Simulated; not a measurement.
The numbers below are computed, except where a source is named.
Species: neutral nickel. Configuration: [Ar] 3d8 4s2 (the NIST ground configuration). Level of theory: scalar-relativistic Kohn-Sham, AM05, spin-unpolarised, spherical densities, point nucleus (a radial shooting solver on a logarithmic mesh with Libxc functionals).

Normalised radial functions P(r) = r R(r), r in bohr:

```
   r/bohr * 2s (the largest magnitude, 2.12, reaches the edge; | marks zero)
 0.006549                             |     *
  0.01009                             |        *
  0.01554                             |          *
  0.02413                             |            *
  0.03716                             |           *
  0.05725                             |     *
  0.08818                       *     |
   0.1358        *                    |
   0.2092  *                          |
   0.3223          *                  |
   0.4964                      *      |
   0.7646                            *|
    1.178                             *
    1.829                             *
    2.817                             *
    4.339                             *
    6.683                             *
    10.29                             *
    15.86                             *
```

2s: eigenvalue -979.98 eV, 1 radial node at r = 0.0728 bohr, <r> = 0.245 bohr, 90 % of the charge inside 0.380 bohr.

Cost: the run behind this took 0.16 s on one thread (processor not recorded).
